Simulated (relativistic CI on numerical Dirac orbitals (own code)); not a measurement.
# Line list: Electric-dipole lines, Sg⁸⁺

Computed by Dirac-Coulomb-Breit CI, KLI orbitals optimised for each configuration, a model potential for QED, unscaled Slater integrals (own radial code, finite nucleus).

CI space (outside the closed core [Kr] 4d10 4f14 5s2): 5p6 5d10 5f12 6s2 6p6, 5p6 5d10 5f14 6s2 6p4, 5p6 5d10 5f13 6s2 6p5, 5p6 5d10 5f12 6s2 6p5 6d, 5p6 5d10 5f13 6s2 6p4 6d, 5p6 5d10 5f10 6s2 6p6 6d2, 5p6 5d10 5f14 6s 6p5, 5p6 5d10 5f11 6s2 6p6 6d, 5p6 5d10 5f13 6s2 6p4 7s, 5p6 5d10 5f14 6p6, 5p6 5d10 5f13 6s 6p6, 5p6 5d10 5f11 6s2 6p6 7s, 5p6 5d10 5f11 6s2 6p6 5g, 5p6 5d10 5f12 6s2 6p5 7s, 5p6 5d10 5f12 6s 6p6 6d, 5p6 5d10 5f13 6s2 6p4 7p, 5p6 5d10 5f13 6s2 6p4 6f, 5p6 5d10 5f12 6s2 6p5 6g, 5p6 5d10 5f13 6s2 6p4 5g, 5p6 5d10 5f12 6s 6p6 6f, 5p6 5d10 5f11 6s2 6p6 7d, 5p6 5d10 5f13 6s2 6p4 6g, 5p6 5d10 5f11 6s2 6p6 8s, 5p6 5d9 5f13 6s2 6p6, 5p6 5d10 5f12 6s2 6p5 8s, 5p6 5d10 5f13 6s 6p5 7p, 5p6 5d10 5f13 6p6 6d, 5p6 5d10 5f13 6p6 7s, 5p6 5d9 5f14 6s2 6p5, 5p5 5d10 5f14 6s 6p6, 5p5 5d9 5f14 6s2 6p6. Levels of other configurations are missing.

```csv
λ vac (nm),Lower,Upper,A (s⁻¹),log gf,S velocity/length
25.644,5p6 5d10 5f13 6s2 6p5 3F_4 [1],5p6 5d10 5f12 6s2 6p5 6d 1H°_5 [384],1.36e+09,-0.83,0.48
25.740,5p6 5d10 5f13 6s2 6p5 3F_4 [1],5p6 5d10 5f12 6s2 6p5 6d 3F°_3 [376],2.14e+09,-0.83,0.46
25.754,5p6 5d10 5f13 6s2 6p5 3F_4 [1],5p6 5d10 5f11 6s2 6p6 6d 5F°_5 [374],1.75e+09,-0.72,0.54
26.036,5p6 5d10 5f13 6s2 6p5 3F_4 [1],5p6 5d10 5f12 6s2 6p5 6d 1G°_4 [352],1.68e+09,-0.81,0.45
26.042,5p6 5d10 5f12 6s2 6p6 3H_6 [5],5p6 5d10 5f11 6s2 6p6 6d 3I°_7 [397],8.37e+09,0.11,0.47
26.100,5p6 5d10 5f12 6s2 6p6 3H_6 [5],5p6 5d10 5f12 6s2 6p5 6d 3I°_7 [391],4.45e+09,-0.17,0.44
26.101,5p6 5d10 5f13 6s2 6p5 3F_4 [1],5p6 5d10 5f12 6s2 6p5 6d 3G°_5 [344],1.45e+09,-0.79,0.36
26.177,5p6 5d10 5f12 6s2 6p6 3H_6 [5],5p6 5d10 5f11 6s2 6p6 6d 3H°_6 [385],1.90e+09,-0.60,0.37
26.390,5p6 5d10 5f13 6s2 6p5 3F_4 [1],5p6 5d10 5f12 6s2 6p5 6d 3F°_4 [314],3.31e+09,-0.51,0.42
26.468,5p6 5d10 5f13 6s2 6p5 1F_3 [2],5p6 5d10 5f12 6s2 6p5 6d 3F°_3 [329],4.16e+09,-0.51,0.50
26.667,5p6 5d10 5f12 6s2 6p6 3H_6 [5],5p6 5d10 5f12 6s2 6p5 6d 3I°_7 [343],1.82e+09,-0.54,0.35
26.958,5p6 5d10 5f12 6s2 6p6 3H_6 [5],5p6 5d10 5f12 6s2 6p5 6d 3I°_7 [313],2.33e+09,-0.42,0.36
26.992,5p6 5d10 5f12 6s2 6p6 3H_6 [5],5p6 5d10 5f12 6s2 6p5 6d 3H°_6 [310],3.94e+09,-0.25,0.23
27.211,5p6 5d10 5f12 6s2 6p6 3F_4 [6],5p6 5d10 5f12 6s2 6p5 6d 3G°_5 [344],2.83e+09,-0.46,0.37
27.278,5p6 5d10 5f14 6s2 6p4 3P_2 [4],5p6 5d10 5f12 6s2 6p5 6d 3D°_3 [276],6.52e+09,-0.29,0.61
27.375,5p6 5d10 5f14 6s2 6p4 3P_2 [4],5p6 5d10 5f12 6s2 6p5 6d 3F°_3 [268],6.77e+09,-0.27,0.70
27.503,5p6 5d10 5f14 6s2 6p4 3P_2 [4],5p6 5d10 5f13 6s2 6p4 6d 1D°_2 [256],7.60e+09,-0.37,0.60
27.506,5p6 5d10 5f12 6s2 6p6 3H_6 [5],5p6 5d10 5f12 6s2 6p5 6d 3G°_5 [270],3.85e+09,-0.32,0.33
27.572,5p6 5d10 5f12 6s2 6p6 3H_6 [5],5p6 5d10 5f12 6s2 6p5 6d 3H°_5 [261],1.81e+09,-0.64,0.31
27.592,5p6 5d10 5f14 6s2 6p4 3P_2 [4],5p6 5d10 5f12 6s2 6p5 6d 3D°_3 [249],4.54e+09,-0.44,0.74
27.605,5p6 5d10 5f12 6s2 6p6 3F_4 [6],5p6 5d10 5f12 6s2 6p5 6d 3D°_3 [304],3.54e+09,-0.55,0.37
27.687,5p6 5d10 5f13 6s2 6p5 3F_4 [1],5p6 5d10 5f12 6s2 6p5 6d 3G°_5 [210],1.78e+09,-0.65,0.42
27.702,5p6 5d10 5f13 6s2 6p5 3G_5 [3],5p6 5d10 5f12 6s2 6p5 6d 3H°_6 [241],2.01e+09,-0.52,0.44
27.722,5p6 5d10 5f12 6s2 6p6 3H_6 [5],5p6 5d10 5f12 6s2 6p5 6d 3H°_5 [251],4.06e+09,-0.29,0.36
27.909,5p6 5d10 5f12 6s2 6p6 3H_6 [5],5p6 5d10 5f12 6s2 6p5 6d 3I°_7 [238],3.56e+09,-0.21,0.41
27.914,5p6 5d10 5f13 6s2 6p5 1F_3 [2],5p6 5d10 5f12 6s2 6p5 6d 3F°_4 [211],1.74e+09,-0.74,0.58
27.936,5p6 5d10 5f14 6s2 6p4 3P_2 [4],5p6 5d10 5f12 6s2 6p5 6d 3G°_3 [225],2.44e+09,-0.70,0.73
28.381,5p6 5d10 5f13 6s2 6p5 3F_3 [8],5p6 5d10 5f12 6s2 6p5 6d 3G°_4 [328],3.05e+09,-0.48,0.48
28.491,5p6 5d10 5f13 6s2 6p5 3F_4 [1],5p6 5d10 5f12 6s2 6p5 6d 3F°_4 [159],3.14e+09,-0.46,0.46
29.455,5p6 5d10 5f13 6s2 6p5 1F_3 [2],5p6 5d10 5f12 6s2 6p5 6d 3D°_2 [121],2.67e+09,-0.76,0.41
```

Terms are leading LS components. Brackets give the number of a level in order of energy, since labels repeat. The list gives strong lines, with weight on those to low levels, among the lowest 400 of 9998 levels, so that lines to higher ones, which can be the strongest, are missing. Levels whose partners in the same complex of configurations lie outside the list can be far off, and so can their lines. Rates are taken at the computed energies, electric ones in the length gauge. A velocity-to-length ratio far from 1 marks an uncertain rate.

At this charge configurations can still be misplaced by up to about 7 % of their energy. Levels and lines within the n = 5 or 6 shells can be off by up to 10 % or somewhat more, and those that change n by about 2 %, since core polarisation is missing. Levels that differ in their count of f electrons can be misplaced by several ten thousand cm⁻¹, since the correlation energy of f electrons is missing or only estimated; rates across such gaps can be off by orders of magnitude. The computed lowest level isn't the tabulated ground level, which NIST ASD gives as 5f12 3H6.

LS names give the leading component of a level, which can be under half, so a name can repeat, a term be missing and a line seem to break the LS rules.

Time and hardware: the calculation behind this needed 27 s of wall time on one thread (processor not recorded).
